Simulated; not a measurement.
Harmonic frequencies (cm⁻¹) at PBE0-D4/def2-TZVP from the program: 262, 310, 402, 1538, 3461, 3540.

Problem. Which molecule is it?
A. `[SH][K]`
B. `[OH][K]`
C. `[CH3][K]`
D. `[NH2][K]`

Solution. D.

Wall times of runs on species here: PBE0-D4/def2-TZVP vibrational analysis (4 runs), 9.5 to 18 s each. They ran on 2 threads of AMD EPYC 7R13 (where recorded). Some shared hosts; development build.
